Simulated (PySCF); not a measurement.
Level of theory: ωB97X-D3(BJ)/def2-TZVP // B3LYP-D3(BJ)/def2-TZVP (PySCF 2.14.0).

```python
import json, numpy as np
from pyscf import gto, dft
from fastk import lowrank_exchange
atoms = """
Si     2.054689     0.087581     0.298840
Si    -0.069888    -0.800500    -0.138618
O     -0.768608    -0.220182    -1.560529
Si    -1.990900     0.510215    -0.674541
O     -1.307027    -0.067151     0.743705
H      2.485240    -0.293023     1.665944
H      3.032977    -0.448704    -0.678177
H      2.004223     1.564266     0.188977
H     -0.115814    -2.279040    -0.051154
H     -3.333166    -0.035745    -0.951921
H     -1.991726     1.982283    -0.772499
"""
def scf(charge, spin, dm0=None):
    mol = gto.M(atom=atoms, basis='def2-tzvp', ecp={}, charge=charge, spin=spin, verbose=4, max_memory=3780)
    mf = dft.KS(mol, xc='wb97x-d3bj').density_fit(auxbasis="def2-universal-jkfit")
    mf.grids.level = 3
    mf.conv_tol = 1e-8
    mf.max_cycle = 60
    mf.kernel(dm0)
    if not mf.converged:
        mf = mf.newton().run(mf.mo_coeff, mf.mo_occ).undo_soscf()
    return mf
mf = scf(0, 0)
lowrank_exchange(mf)  # same exchange matrices as the stock routine, built faster for response steps
e, occ = np.ravel(mf.mo_energy), np.ravel(mf.mo_occ)
ev = 27.211386245988
occupied, empty = np.sort(e[occ > 0]) * ev, np.sort(e[occ == 0]) * ev
print("highest occupied levels (eV):", np.round(occupied[-6:], 3))
print("lowest empty levels (eV):", np.round(empty[:6], 3))
res = dict(converged=bool(mf.converged), energy=mf.e_tot, dispersion=float(mf.get_dispersion()) if mf.do_disp() else 0.0, nlc=bool(mf.do_nlc()), nao=mf.mol.nao, cycles=mf.cycles,
           occupied=occupied[-8:].tolist(), empty=empty[:8].tolist(), dipole=mf.dip_moment().tolist(), s2=float(mf.spin_square()[0]),
           mulliken=mf.mulliken_pop(verbose=3)[1].tolist(), meta_lowdin=mf.mulliken_meta(verbose=3)[1].tolist())
mf.grids = dft.gen_grid.Grids(mf.mol).set(level=1).build()  # coarser grid for the response steps
for singlet, n in ((True, 6), (False, 3)):
    td = mf.TDA(); td.singlet = singlet; td.nstates = n; td.conv_tol = 1e-4; td.kernel(); td.analyze(verbose=3)
    res["singlets" if singlet else "triplets"] = dict(e=(td.e * ev).tolist(), converged=np.ravel(td.converged).tolist(), f=td.oscillator_strength().tolist() if singlet else None)
dm = mf.make_rdm1()
res["vertical"] = []
for charge, spin in [(1, 1)]:
    ion = scf(charge, spin, np.array([dm / 2, dm / 2]) if dm.ndim == 2 else dm.sum(0))
    res["vertical"].append(dict(charge=charge, spin=spin, energy=ion.e_tot, converged=bool(ion.converged), s2=float(ion.spin_square()[0]), homo=float(np.ravel(ion.mo_energy)[np.ravel(ion.mo_occ) > 0].max() * ev)))
json.dump(res, open("result.json", "w"))
```

Output (fastk is a local helper that only speeds up exchange builds; the second block of atomic charges is the meta-Löwdin one):

```
nuclear repulsion = 374.072549145296
number of shells = 85
number of NR pGTOs = 329
number of NR cGTOs = 209
basis = def2-tzvp
ecp = {}

******** <class 'pyscf.df.df_jk.DFRKS'> ********
method = DFRKS
initial guess = minao
damping factor = 0
level_shift factor = 0
DIIS = <class 'pyscf.scf.diis.CDIIS'>
diis_start_cycle = 1
diis_space = 8
diis_damp = 0
SCF conv_tol = 1e-08
SCF conv_tol_grad = None
SCF max_cycles = 60
direct_scf = False
XC library pyscf.dft.libxc version 7.1.2
    S. Lehtola, C. Steigemann, M. J. T. Oliveira, and M. A. L. Marques,  SoftwareX 7, 1–5 (2018)
XC functionals = wb97x-d3bj
    N. Mardirossian and M. Head-Gordon,  Phys. Chem. Chem. Phys. 16, 9904–9924 (2014)
radial grids:
    Treutler-Ahlrichs [JCP 102, 346 (1995); DOI:10.1063/1.469408] (M4) radial grids

becke partition: Becke, JCP 88, 2547 (1988); DOI:10.1063/1.454033
grids dens level: 3
symmetrized grids: False
small_rho_cutoff = 0
Initial guess from minao.
tot grids = 144552
******** <class 'pyscf.df.df.DF'> ********
auxbasis = def2-universal-jkfit
Create RSH-DF object <pyscf.df.df.DF object at 0x96aff1ad990> for omega=0.3
******** <class 'pyscf.df.df.DF'> ********
auxbasis = auxmol.basis = def2-universal-jkfit
Calc dispersion correction with DFTD3.
Parameters: xc=wb97x, version=d3bj, atm=False
init E= -1023.21835000121
  HOMO = -0.308265843089274  LUMO = -0.0387866640735346  gap/eV = 7.33290
cycle= 1 E= -1022.67367568402  delta_E= 0.545  |g|= 1.03  |ddm|= 2.61
  HOMO = -0.258223926616985  LUMO = 0.0317540728502609  gap/eV = 7.89070
cycle= 2 E= -1022.63605839758  delta_E= 0.0376  |g|=  1.2  |ddm|= 1.02
  HOMO = -0.385208914398027  LUMO = 0.0307998563288827  gap/eV = 11.32018
cycle= 3 E= -1022.87806918965  delta_E= -0.242  |g|= 0.0469  |ddm|= 0.562
  HOMO = -0.377102044218785  LUMO = 0.0405699671007077  gap/eV = 11.36543
cycle= 4 E= -1022.87890365582  delta_E= -0.000834  |g|= 0.0186  |ddm|= 0.069
  HOMO = -0.379918660026497  LUMO = 0.0390791022875374  gap/eV = 11.40151
cycle= 5 E= -1022.87899222718  delta_E= -8.86e-05  |g|= 0.00302  |ddm|= 0.0184
  HOMO = -0.380008760177142  LUMO = 0.0389989593325135  gap/eV = 11.40178
cycle= 6 E= -1022.87899754345  delta_E= -5.32e-06  |g|= 0.000678  |ddm|= 0.00555
  HOMO = -0.379997430906511  LUMO = 0.0390177194105335  gap/eV = 11.40198
cycle= 7 E= -1022.87899793535  delta_E= -3.92e-07  |g|= 0.000236  |ddm|= 0.00156
  HOMO = -0.379995713783171  LUMO = 0.0390279492299475  gap/eV = 11.40221
cycle= 8 E= -1022.87899796499  delta_E= -2.96e-08  |g|= 6.02e-05  |ddm|= 0.000433
  HOMO = -0.380001429613869  LUMO = 0.0390248920734761  gap/eV = 11.40229
cycle= 9 E= -1022.87899796756  delta_E= -2.57e-09  |g|= 1.53e-05  |ddm|= 0.000138
  HOMO = -0.379999405897376  LUMO = 0.0390259969870466  gap/eV = 11.40226
Extra cycle  E= -1022.87899796771  delta_E= -1.56e-10  |g|= 9.23e-06  |ddm|= 2.96e-05
converged SCF energy = -1022.87899796771
highest occupied levels (eV): [-12.705 -12.593 -12.086 -12.085 -11.936 -10.34 ]
lowest empty levels (eV): [1.062 1.847 2.562 2.658 2.96  3.511]
Calc dispersion correction with DFTD3.
Parameters: xc=wb97x, version=d3bj, atm=False
Dipole moment(X, Y, Z, Debye):  0.23155,  0.09796,  0.04761
 ** Mulliken atomic charges  **
charge of    0Si =      0.04630
charge of    1Si =      0.53618
charge of    2O =     -0.47913
charge of    3Si =      0.54360
charge of    4O =     -0.47913
charge of    5H =     -0.01751
charge of    6H =     -0.01750
charge of    7H =     -0.01451
charge of    8H =     -0.03983
charge of    9H =     -0.03954
charge of   10H =     -0.03894
 ** Mulliken atomic charges  **
charge of    0Si =      0.22493
charge of    1Si =      0.99776
charge of    2O =     -0.84768
charge of    3Si =      1.10489
charge of    4O =     -0.84768
charge of    5H =     -0.08148
charge of    6H =     -0.08148
charge of    7H =     -0.07985
charge of    8H =     -0.12757
charge of    9H =     -0.13052
charge of   10H =     -0.13133
tot grids = 44432

******** <class 'pyscf.tdscf.rks.TDA'> for <class 'pyscf.df.df_jk.DFRKS'> ********
nstates = 6 singlet
deg_eia_thresh = 1.000e-03
wfnsym = None
conv_tol = 0.0001
eigh lindep = 1e-12
eigh level_shift = 0
eigh max_cycle = 100

Excitation energies (eV)
[6.13351258 6.98645646 7.58830043 7.58970598 7.72013881 8.25525061]

** Singlet excitation energies and oscillator strengths **
Excited State   1:      6.13351 eV    202.14 nm  f=0.0089
Excited State   2:      6.98646 eV    177.46 nm  f=0.0386
Excited State   3:      7.58830 eV    163.39 nm  f=0.0031
Excited State   4:      7.58971 eV    163.36 nm  f=0.0020
Excited State   5:      7.72014 eV    160.60 nm  f=0.0401
Excited State   6:      8.25525 eV    150.19 nm  f=0.2097

******** <class 'pyscf.tdscf.rks.TDA'> for <class 'pyscf.df.df_jk.DFRKS'> ********
nstates = 3 triplet
deg_eia_thresh = 1.000e-03
wfnsym = None
conv_tol = 0.0001
eigh lindep = 1e-12
eigh level_shift = 0
eigh max_cycle = 100

Excitation energies (eV)
[5.45284839 6.18725472 7.07397074]

** Triplet excitation energies and oscillator strengths **
Excited State   1:      5.45285 eV    227.38 nm  f=0.0000
Excited State   2:      6.18725 eV    200.39 nm  f=0.0000
Excited State   3:      7.07397 eV    175.27 nm  f=0.0000

nuclear repulsion = 374.072549145296
number of shells = 85
number of NR pGTOs = 329
number of NR cGTOs = 209
basis = def2-tzvp
ecp = {}

******** <class 'pyscf.df.df_jk.DFUKS'> ********
method = DFUKS
initial guess = minao
damping factor = 0
level_shift factor = 0
DIIS = <class 'pyscf.scf.diis.CDIIS'>
diis_start_cycle = 1
diis_space = 8
diis_damp = 0
SCF conv_tol = 1e-08
SCF conv_tol_grad = None
SCF max_cycles = 60
direct_scf = False
number electrons alpha = 32  beta = 31
XC library pyscf.dft.libxc version 7.1.2
    S. Lehtola, C. Steigemann, M. J. T. Oliveira, and M. A. L. Marques,  SoftwareX 7, 1–5 (2018)
XC functionals = wb97x-d3bj
    N. Mardirossian and M. Head-Gordon,  Phys. Chem. Chem. Phys. 16, 9904–9924 (2014)
radial grids:
    Treutler-Ahlrichs [JCP 102, 346 (1995); DOI:10.1063/1.469408] (M4) radial grids

becke partition: Becke, JCP 88, 2547 (1988); DOI:10.1063/1.454033
grids dens level: 3
symmetrized grids: False
small_rho_cutoff = 0
tot grids = 144552
******** <class 'pyscf.df.df.DF'> ********
auxbasis = def2-universal-jkfit
Create RSH-DF object <pyscf.df.df.DF object at 0x96ac4a9ccd0> for omega=0.3
******** <class 'pyscf.df.df.DF'> ********
auxbasis = auxmol.basis = def2-universal-jkfit
Calc dispersion correction with DFTD3.
Parameters: xc=wb97x, version=d3bj, atm=False
init E= -1022.87899796771
  alpha nocc = 32  HOMO = -0.379999512902629  LUMO = 0.0390256909680632
  beta  nocc = 31  HOMO = -0.438636491632842  LUMO = -0.379999512902629

WARN: HOMO -0.379999512902629 >= LUMO -0.379999512902629

cycle= 1 E= -1022.47430531544  delta_E= 0.405  |g|= 0.182  |ddm|= 0.472
  alpha nocc = 32  HOMO = -0.621447962227401  LUMO = -0.19595097557989
  beta  nocc = 31  HOMO = -0.621235762509772  LUMO = -0.42863661216721
  HOMO = -0.62123576251  LUMO = -0.428636612167  gap/eV = 5.24089
cycle= 2 E= -1022.49599635994  delta_E= -0.0217  |g|= 0.118  |ddm|= 0.328
  alpha nocc = 32  HOMO = -0.606546473612912  LUMO = -0.157830788367652
  beta  nocc = 31  HOMO = -0.608061050111963  LUMO = -0.385764487572075
  HOMO = -0.606546473613  LUMO = -0.385764487572  gap/eV = 6.00778
cycle= 3 E= -1022.50210104774  delta_E= -0.0061  |g|= 0.0265  |ddm|= 0.0812
  alpha nocc = 32  HOMO = -0.602356173465169  LUMO = -0.150891255232788
  beta  nocc = 31  HOMO = -0.602764003558767  LUMO = -0.375568498556319
  HOMO = -0.602356173465  LUMO = -0.375568498556  gap/eV = 6.17121
cycle= 4 E= -1022.50254268998  delta_E= -0.000442  |g|= 0.0161  |ddm|= 0.0311
  alpha nocc = 32  HOMO = -0.600921871850862  LUMO = -0.151311187913502
  beta  nocc = 31  HOMO = -0.601732710788494  LUMO = -0.373491651649275
  HOMO = -0.600921871851  LUMO = -0.373491651649  gap/eV = 6.18869
cycle= 5 E= -1022.50272839105  delta_E= -0.000186  |g|= 0.00479  |ddm|= 0.0147
  alpha nocc = 32  HOMO = -0.601080674595389  LUMO = -0.15169389818738
  beta  nocc = 31  HOMO = -0.602261226390574  LUMO = -0.372561858136564
  HOMO = -0.601080674595  LUMO = -0.372561858137  gap/eV = 6.21831
cycle= 6 E= -1022.50279325954  delta_E= -6.49e-05  |g|= 0.00241  |ddm|= 0.00985
  alpha nocc = 32  HOMO = -0.600835373166672  LUMO = -0.152126778498864
  beta  nocc = 31  HOMO = -0.602504738387239  LUMO = -0.372355751300603
  HOMO = -0.600835373167  LUMO = -0.372355751301  gap/eV = 6.21725
cycle= 7 E= -1022.50281615488  delta_E= -2.29e-05  |g|= 0.0013  |ddm|= 0.00581
  alpha nocc = 32  HOMO = -0.600566692771942  LUMO = -0.152345096571574
  beta  nocc = 31  HOMO = -0.602737069183747  LUMO = -0.372287261671758
  HOMO = -0.600566692772  LUMO = -0.372287261672  gap/eV = 6.21180
cycle= 8 E= -1022.50282648338  delta_E= -1.03e-05  |g|= 0.000835  |ddm|= 0.00457
  alpha nocc = 32  HOMO = -0.600158510241536  LUMO = -0.152496229236421
  beta  nocc = 31  HOMO = -0.6027454573907  LUMO = -0.372254678189847
  HOMO = -0.600158510242  LUMO = -0.37225467819  gap/eV = 6.20158
cycle= 9 E= -1022.50283071852  delta_E= -4.24e-06  |g|= 0.00032  |ddm|= 0.0038
  alpha nocc = 32  HOMO = -0.59999778594602  LUMO = -0.152523956971553
  beta  nocc = 31  HOMO = -0.602716624158546  LUMO = -0.372235089496513
  HOMO = -0.599997785946  LUMO = -0.372235089497  gap/eV = 6.19774
cycle= 10 E= -1022.50283140336  delta_E= -6.85e-07  |g|= 0.000134  |ddm|= 0.00164
  alpha nocc = 32  HOMO = -0.599955803295595  LUMO = -0.152539521722022
  beta  nocc = 31  HOMO = -0.60269129669273  LUMO = -0.372231913459515
  HOMO = -0.599955803296  LUMO = -0.37223191346  gap/eV = 6.19668
cycle= 11 E= -1022.50283146939  delta_E= -6.6e-08  |g|= 9.53e-05  |ddm|= 0.000473
  alpha nocc = 32  HOMO = -0.599948424107543  LUMO = -0.152542164360486
  beta  nocc = 31  HOMO = -0.602681596148134  LUMO = -0.372231133481606
  HOMO = -0.599948424108  LUMO = -0.372231133482  gap/eV = 6.19650
cycle= 12 E= -1022.50283148071  delta_E= -1.13e-08  |g|= 3.7e-05  |ddm|= 0.000143
  alpha nocc = 32  HOMO = -0.599951274918545  LUMO = -0.152544009408671
  beta  nocc = 31  HOMO = -0.602677972625395  LUMO = -0.372233352468442
  HOMO = -0.599951274919  LUMO = -0.372233352468  gap/eV = 6.19652
cycle= 13 E= -1022.50283148388  delta_E= -3.17e-09  |g|= 1.3e-05  |ddm|= 8.34e-05
  alpha nocc = 32  HOMO = -0.599951242571752  LUMO = -0.152544999089122
  beta  nocc = 31  HOMO = -0.602676918373643  LUMO = -0.37223425160353
  HOMO = -0.599951242572  LUMO = -0.372234251604  gap/eV = 6.19649
Extra cycle  E= -1022.50283148425  delta_E= -3.74e-10  |g|= 9.44e-06  |ddm|= 2.14e-05
converged SCF energy = -1022.50283148425  <S^2> = 0.75815308  2S+1 = 2.0081365
```

Cost: roughly 3 core-minutes.
